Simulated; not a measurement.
All-electron atom: neutral moscovium in [Rn] 5f14 6d10 7s2 7p3 (a chosen configuration; the ground configuration is not known). Method: Dirac Kohn-Sham, AM05, spin-unpolarised, spherical densities, finite nucleus; open shells fill j = l - 1/2 first; Fermi nuclear charge, rms radius 6.1 fm (estimated from 0.836 A^(1/3) + 0.57 fm); computed with a radial shooting solver on a logarithmic mesh with Libxc functionals.

Unscreened Slater integrals over Kohn-Sham orbitals (eV). Large and small components are both included.

integral           value
F0(7p3/2,7p3/2)   6.4710
F2(7p3/2,7p3/2)   3.3729
F0(7p3/2,7p1/2)   7.5558
G2(7p3/2,7p1/2)   3.0981
F0(7p3/2,7s1/2)   7.9158
G1(7p3/2,7s1/2)   2.9063
F0(7p3/2,6d5/2)   8.2277
F2(7p3/2,6d5/2)   2.3893
G1(7p3/2,6d5/2)  0.93806
G3(7p3/2,6d5/2)  0.75329
F0(7p1/2,7p1/2)   9.6479
F0(7p1/2,7s1/2)   10.531
G1(7p1/2,7s1/2)   6.9504
F0(7p1/2,6d5/2)   11.459
G3(7p1/2,6d5/2)   2.5842
F0(7s1/2,7s1/2)   11.757
F0(7s1/2,6d5/2)   13.223
G2(7s1/2,6d5/2)   4.7049
F0(6d5/2,6d5/2)   16.061
F2(6d5/2,6d5/2)   8.5604
F4(6d5/2,6d5/2)   5.7635

Time and hardware: the run behind this took 0.22 s (wall time) on one thread (processor not recorded).
